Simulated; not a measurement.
Born–Oppenheimer molecular dynamics of CH$_{4}$BSSi (8 atoms, charge 1, multiplicity 1). It starts from a relaxed structure.

Method: RHF/6-31G* in the program.

```json
{
  "ensemble": "NVT, Nosé–Hoover chain",
  "time step": "1 fs",
  "steps asked": "500",
  "set temperature": "1000 K",
  "thermostat": "time constant 300 fs, chain length 1",
  "seed": "617449"
}
```

Frames 2 fs apart, positions in Å.

Velocities at 270.0 fs (Å/ps):

```
B -4.09 -17.82 -12.64
C 7.65 -3.75 2.30
Si 1.37 0.39 5.43
S -2.10 8.59 -1.67
H -28.54 -51.98 -4.58
H 24.19 -0.30 4.72
H 37.69 2.38 -14.13
H -52.06 1.67 23.96
```

```xyz
8
Properties=species:S:1:pos:R:3 time_fs=270.0 energy_less_start_eV=-0.032 T=1262
B -0.951 1.480 -0.250
C 0.187 1.221 0.509
Si 1.027 -0.359 0.226
S -0.194 -1.576 -0.973
H -1.730 1.663 -1.096
H 0.474 1.835 1.391
H 2.266 -0.959 0.583
H 0.719 -2.482 -1.483
8
Properties=species:S:1:pos:R:3 time_fs=272.0 energy_less_start_eV=-0.091 T=1336
B -0.958 1.445 -0.277
C 0.205 1.212 0.516
Si 1.029 -0.358 0.236
S -0.198 -1.559 -0.976
H -1.792 1.560 -1.098
H 0.517 1.826 1.380
H 2.351 -0.949 0.563
H 0.605 -2.467 -1.426
8
Properties=species:S:1:pos:R:3 time_fs=274.0 energy_less_start_eV=0.078 T=1135
B -0.963 1.410 -0.304
C 0.223 1.202 0.527
Si 1.029 -0.357 0.245
S -0.202 -1.541 -0.979
H -1.852 1.461 -1.085
H 0.550 1.810 1.337
H 2.419 -0.915 0.550
H 0.523 -2.479 -1.381
8
Properties=species:S:1:pos:R:3 time_fs=276.0 energy_less_start_eV=0.068 T=1141
B -0.962 1.373 -0.328
C 0.237 1.189 0.533
Si 1.030 -0.356 0.253
S -0.208 -1.521 -0.980
H -1.899 1.367 -1.053
H 0.584 1.817 1.301
H 2.439 -0.854 0.540
H 0.504 -2.559 -1.362
8
Properties=species:S:1:pos:R:3 time_fs=278.0 energy_less_start_eV=0.143 T=1049
B -0.955 1.337 -0.346
C 0.243 1.173 0.533
Si 1.032 -0.357 0.260
S -0.214 -1.500 -0.981
H -1.929 1.281 -1.009
H 0.623 1.859 1.283
H 2.414 -0.772 0.533
H 0.505 -2.645 -1.345
8
Properties=species:S:1:pos:R:3 time_fs=280.0 energy_less_start_eV=0.262 T=905
B -0.940 1.299 -0.356
C 0.243 1.159 0.528
Si 1.033 -0.358 0.265
S -0.219 -1.482 -0.982
H -1.942 1.206 -0.960
H 0.650 1.908 1.252
H 2.376 -0.688 0.536
H 0.481 -2.673 -1.309
8
Properties=species:S:1:pos:R:3 time_fs=282.0 energy_less_start_eV=0.177 T=1008
B -0.919 1.261 -0.358
C 0.237 1.150 0.521
Si 1.034 -0.360 0.269
S -0.222 -1.467 -0.984
H -1.941 1.143 -0.916
H 0.651 1.933 1.182
H 2.373 -0.621 0.557
H 0.426 -2.629 -1.252
8
Properties=species:S:1:pos:R:3 time_fs=284.0 energy_less_start_eV=0.199 T=981
B -0.894 1.224 -0.353
C 0.227 1.145 0.512
Si 1.032 -0.362 0.271
S -0.225 -1.453 -0.985
H -1.929 1.093 -0.881
H 0.634 1.940 1.087
H 2.419 -0.580 0.598
H 0.363 -2.559 -1.189
8
Properties=species:S:1:pos:R:3 time_fs=286.0 energy_less_start_eV=0.349 T=797
B -0.872 1.188 -0.344
C 0.214 1.141 0.501
Si 1.031 -0.363 0.272
S -0.228 -1.438 -0.986
H -1.906 1.055 -0.859
H 0.622 1.966 1.002
H 2.473 -0.559 0.648
H 0.339 -2.552 -1.137
8
Properties=species:S:1:pos:R:3 time_fs=288.0 energy_less_start_eV=0.430 T=688
B -0.856 1.153 -0.334
C 0.204 1.137 0.490
Si 1.031 -0.365 0.272
S -0.232 -1.423 -0.987
H -1.877 1.028 -0.854
H 0.626 2.025 0.941
H 2.489 -0.553 0.691
H 0.355 -2.623 -1.097
8
Properties=species:S:1:pos:R:3 time_fs=290.0 energy_less_start_eV=0.604 T=476
B -0.852 1.121 -0.327
C 0.203 1.137 0.485
Si 1.034 -0.367 0.273
S -0.235 -1.409 -0.988
H -1.854 1.009 -0.870
H 0.630 2.078 0.887
H 2.454 -0.562 0.722
H 0.367 -2.686 -1.059
8
Properties=species:S:1:pos:R:3 time_fs=292.0 energy_less_start_eV=0.527 T=570
B -0.861 1.092 -0.325
C 0.213 1.141 0.487
Si 1.037 -0.368 0.274
S -0.236 -1.399 -0.989
H -1.843 0.996 -0.908
H 0.622 2.095 0.829
H 2.383 -0.587 0.741
H 0.344 -2.683 -1.019
```

Of the whole run (500 fs, mean temperature of the second half 943 K): The conserved energy stayed within 2.3 meV per atom of its start (net change 1.3 meV per atom), so the integration is sound. A run of 0.5 ps of so small a system gives no equilibrium averages. The orbitals stay closed-shell, which can raise the energy where a bond breaks towards radicals; this wasn't checked here. Limits of this set-up: the dipole of an ion depends on the origin.

Run time: 8.7 min on 1 thread of Arm Neoverse V2 (shared host), peak memory 0.13 GiB.
